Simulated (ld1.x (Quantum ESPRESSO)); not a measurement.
**LDA (PZ) RRKJ dataset for Nb, scalar-relativistic all-electron reference.**

Nb, norm-conserving RRKJ (Kleinman–Bylander form), made with ld1.x (Quantum ESPRESSO) 7.5 (LDA (PZ), scalar-relativistic). Core [Ar] 3d10 4s2, reference 4p6 4d4 5s1 5p0. Waves: 5s (bound): rc 2.85 bohr; 4p (bound): rc 1.30 bohr; 4f channel at 0.05 Ry: rc 2.70 bohr; 4d (bound): rc 2.65 bohr. Local part: the d channel. Core correction: a·sin(br)/r model core, default radius (core density twice the valence density). rho0 = 0.02.

(1) Is a potential produced?

Results:

(1) No. ld1.x (Quantum ESPRESSO) 7.5 stopped with "compute_chi: n is too large": the Bessel-function wave could not be built (negative determinant in compute_phi), and the routine for χ then failed on it.

Time and hardware: the calculation behind this lasted 0.1 s of wall time on one thread (processor not recorded).
